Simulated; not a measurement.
Species: Mo. Configuration: [Kr] 4d5 5s1 (the NIST ground configuration).

Method: non-relativistic Kohn-Sham, BLYP, spin-polarised, spherical densities, point nucleus; open shells are filled with parallel spins first (spin-orbit coupling, left out, can overturn this in heavy ions); relativity is left out, which matters for an element this heavy; computed with a radial shooting solver on a logarithmic mesh with Libxc functionals.

Energy parts (eV):
| part | energy |
|---|---|
| total | -108236.358 |
| kinetic | 108191.114 |
| electron-nucleus | -257748.790 |
| Hartree | 44638.140 |
| exchange-correlation | -3316.822 |

Orbitals (lengths in bohr, moments of r in powers of bohr; <r^-3> diverges for s and p1/2):
orbital  occ.  eigenvalue (eV)     <r^2>   <1/r>      <r>  <r^-3>
1s up       1        -19327.96  0.001764   41.49  0.03630       -
1s down     1        -19327.95  0.001764   41.49  0.03630       -
2s up       1        -2683.085   0.02961   9.349   0.1587       -
2s down     1        -2682.569   0.02961   9.350   0.1587       -
2p up       3        -2471.507   0.02255   9.345   0.1360    2305
2p down     3        -2471.127   0.02254   9.345   0.1360    2305
3s up       1        -453.9500    0.2226   3.240   0.4410       -
3s down     1        -453.6781    0.2225   3.240   0.4409       -
3p up       3        -372.6829    0.2210   3.148   0.4359   378.7
3p down     3        -372.3702    0.2208   3.148   0.4358   378.5
3d up       5        -223.7260    0.2067   2.969   0.4147   56.04
3d down     5        -223.2517    0.2064   2.969   0.4145   56.02
4s up       1         -61.1115     1.469   1.191    1.138       -
4s down     1         -58.4599     1.456   1.199    1.133       -
4p up       3         -38.1342     1.801   1.071    1.252   53.58
4p down     3         -35.3351     1.790   1.079    1.247   54.60
4d up       5          -4.5084     4.725  0.7060    1.942   3.643
5s up       1          -4.0824     15.03  0.3536    3.614       -
5p up       0          -1.1036     33.15  0.2444    5.268   2.288

The highest occupied level is 5s up at -4.082 eV. Spin moment in Bohr magnetons: 6. Summed over all electrons, <r^2> = 56.38 bohr^2, which gives a Langevin (diamagnetic) susceptibility term of -44.7 x 10^-6 cm^3/mol. The density falls to 0.001 e/bohr^3 at r = 4.66 bohr. Virial ratio -V/T = 2.00042. For comparison, the ionisation energy in NIST's Atomic Spectra Database is 7.092 eV (measured). In exact Kohn-Sham theory the highest level is minus the ionisation energy, but local and semilocal functionals leave it too shallow, through self-interaction and a potential that decays too fast; potentials with the right tail come closer.

Cost: the calculation behind this needed 0.24 s of wall time on one thread (processor not recorded).
